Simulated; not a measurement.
`F[SiH2][SiH](F)F` + NH₃ → `N[SiH](F)F` + `F[SiH3]` at 600 K and 1 bar (cleavage of the Si–Si bond).

Computed with an electronic-structure code on PBE0-D4/def2-TZVP structures; ΔE is electronic, products minus reactants. CCSD(T)/CBS is the MP2 limit (def2-TZVPP, def2-QZVPP) plus CCSD(T) − MP2 in def2-TZVPP, frozen cores. This one scheme is used for every species. One conformer a species, not always the lowest.

```tsv
species	CCSD(T)/CBS energy (Eh)	H − E (kJ/mol)	S (J/(mol·K))
`F[SiH2][SiH](F)F`	-879.52477	150.1	439.9
NH₃	-56.50880	112.4	219.5
`N[SiH](F)F`	-545.34917	153.9	375.0
`F[SiH3]`	-390.72345	101.0	280.0
```

H − E and S are ideal-gas, rigid-rotor, harmonic terms from PBE0-D4/def2-TZVP, for one conformer and one mirror image of each species. 1 Eh = 2625.50 kJ/mol, R = 8.31446 J/(mol·K).

Q: By hand: ΔE, ΔH, ΔS and ΔG.

A: ΔE = (-545.34917) + (-390.72345) − (-879.52477) − (-56.50880) = -0.03905 Eh = -102.5 kJ/mol. Δ(H − E) = 153.9 + 101.0 − 150.1 − 112.4 = -7.6, so ΔH = -110.1 kJ/mol. ΔS = 375.0 + 280.0 − 439.9 − 219.5 = -4.4 J/(mol·K). ΔG = -110.1 − 600 × (-4.4)/1000 = -107.5 kJ/mol.

Q: By hand: the equilibrium constant, and the temperature at which ΔG would vanish if ΔH and ΔS stayed fixed.

A: log₁₀ K = −ΔG/(RT ln 10) = 9.4. ΔG = 0 at ΔH/ΔS = 25023 K, far beyond where these terms or the molecules hold.

The number of gas molecules stays the same, so ΔS is small and ΔH decides. A doubt of 5 kJ/mol in ΔE shifts log₁₀ K by 0.4 here. Other conformers and mirror images would add mixing entropy, several J/(mol·K) or more a flexible species. Modes under 60 cm⁻¹, often nearly free rotors, make the harmonic entropy too high. These are equilibria of isolated gas molecules and say nothing of rates. Largest T1 diagnostic: 0.012 (customary marks: 0.02 for closed shells, 0.045 for open ones).

Wall-clock times of runs on species here (4 to 8 atoms): PBE0-D4/def2-TZVPP single point (4 runs), 0.46 to 2.7 s each on 2 to 4 threads; PBE0-D4/def2-TZVP relaxation (4 runs), 2.4 to 30 s each on 2 to 4 threads; MP2/def2-QZVPP single point, 9.5 s on 4 threads; PBE0-D4/def2-TZVP vibrational analysis (4 runs), 7.5 to 71 s each on 2 to 4 threads. They ran on AMD EPYC 7B13 or AMD EPYC 7R13 (where recorded). Some hosts were shared, and the program was a development build.
